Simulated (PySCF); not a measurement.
## State search for AtO

Unrestricted PBE0; At def2-TZVPP with ECP60, O def2-TZVPP; scalar-relativistic core potentials (PySCF 2.14). Outer shells of the fragments: At 5d10 6s2 6p5; O 2s2 2p4.

Followed along the bond (rough minima from three points):

```csv
2Ms+1,unpaired,⟨S²⟩ at the start,R at minimum (Å),Te (eV)
2,π ↑,0.76,1.98,0.00
4,"σ ↑, π ↑↑",3.77,none in the scan,≤ 1.55
```

Solutions found at the starting distance of 2.025 Å, counted from the lowest of them; the search is not exhaustive and high or unbound solutions are not listed, so other states can lie among these:

```csv
2Ms+1,unpaired,term,E (eV),⟨S²⟩,⟨Lz²⟩,μ (D)
2,π ↑,²Π,0.00,0.76,1.01,-2.77
4,"σ ↑, π ↑↑",⁴Σ⁻,1.77,3.77,0.00,-1.63
2,"σ ↓, π ↑↑",mixed,2.32,1.77,0.00,-1.61
2,"σ ↑, π ↑↓",mixed,2.40,1.76,2.02,-1.83
2,σ ↑,mixed,3.03,1.40,2.01,-1.92
4,"σ ↑, π ↑↑",mixed,3.48,3.76,2.02,-1.81
```

A term symbol is given only where ⟨S²⟩ and ⟨Lz²⟩ are close to those of a pure state; real π, δ and φ orbitals otherwise mix terms. A positive dipole means At(−)O(+).

Spin–orbit coupling is left out, which matters for elements this heavy, above all for dissociation energies. Counting both spins, an empty level lies below a filled one in some of these solutions, because spin and occupation are held.

Time and hardware: the PySCF run behind this (2 atoms in its input) took 23 s (wall time) on one thread (processor not recorded).
